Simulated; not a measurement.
H2OSi, SMILES `O=[SiH2]` (charge 0, multiplicity 1).

Cartesian coordinates (Å):
```xyz
4

O      1.4533    -0.5473     0.0601
Si     0.0324    -0.0122     0.0013
H     -1.1746    -0.8687    -0.0481
H     -0.3111     1.4281    -0.0134
```
Charge 0, spin multiplicity 1.

Frozen-core energies in 6-31g from the program at a geometry from B3LYP-D3(BJ)/def2-TZVP; the HF reference has <S^2> = 0.00 and the T1 diagnostic is 0.026.

```
level     energy (Ha)  difference from CCSDTQ (mHa)
--------  -----------  ----------------------------
HF         -364.80876                        214.49
MP2        -365.01072                         12.53
CCSD       -365.01486                          8.39
CCSD(T)    -365.02179                          1.46
CCSDT      -365.02238                          0.88
CCSDT(Q)   -365.02345                         -0.19
CCSDTQ     -365.02325                          0.00
```
